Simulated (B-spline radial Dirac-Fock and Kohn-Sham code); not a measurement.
# The Rn atom: differential elastic cross section for positrons at 255 eV

Level of theory: relativistic (Dirac) partial waves in the static field of the Dirac-Fock atom, without polarisation or absorption potentials; a radial finite-basis atomic code. Below a few hundred eV the neglected polarisation potential matters, most of all at small angles.

The run's input, task.json:

```json
{"items": [{
  "Z": 86,
  "q": 0,
  "cfg": [[1, 0, 2], [2, 0, 2], [2, 1, 6], [3, 0, 2], [3, 1, 6], [3, 2, 10], [4, 0, 2], [4, 1, 6], [4, 2, 10], [4, 3, 14], [5, 0, 2], [5, 1, 6], [5, 2, 10], [6, 0, 2], [6, 1, 6]],
  "A": 222,
  "rrms": 5.6915,
  "do": "elastic",
  "energies": [[255.0, 1]],
  "theta": [0, 1, 2, 3, 5, 7, 10, 15, 20, 25, 30, 40, 50, 60, 70, 80, 90, 100, 110, 120, 130, 140, 150, 160, 170, 180]
}]}
```

Run with: `python xray2_run.py task.json out`

| θ (°) | dσ/dΩ (a₀²/sr) |
| --- | --- |
| 0 | 91.0 |
| 1 | 90.2 |
| 2 | 87.9 |
| 3 | 84.3 |
| 5 | 73.7 |
| 7 | 60.8 |
| 10 | 41.3 |
| 15 | 18.3 |
| 20 | 8.01 |
| 25 | 4.22 |
| 30 | 2.70 |
| 40 | 1.38 |
| 50 | 0.795 |
| 60 | 0.509 |
| 70 | 0.353 |
| 80 | 0.261 |
| 90 | 0.202 |
| 100 | 0.163 |
| 110 | 0.136 |
| 120 | 0.118 |
| 130 | 0.104 |
| 140 | 0.0945 |
| 150 | 0.0878 |
| 160 | 0.0834 |
| 170 | 0.0808 |
| 180 | 0.0800 |

The total elastic cross section is 17.6 a₀², the first transport cross section 2.90 a₀² and the second, weighted with (3/2) sin²θ, 5.10 a₀². The mean deflection is ⟨1 − cos θ⟩ = 0.165, and 4.5 % of the collisions scatter beyond 90°.

Values without a named source are computed, but for edge energies of neutral atoms, which are taken from tables.
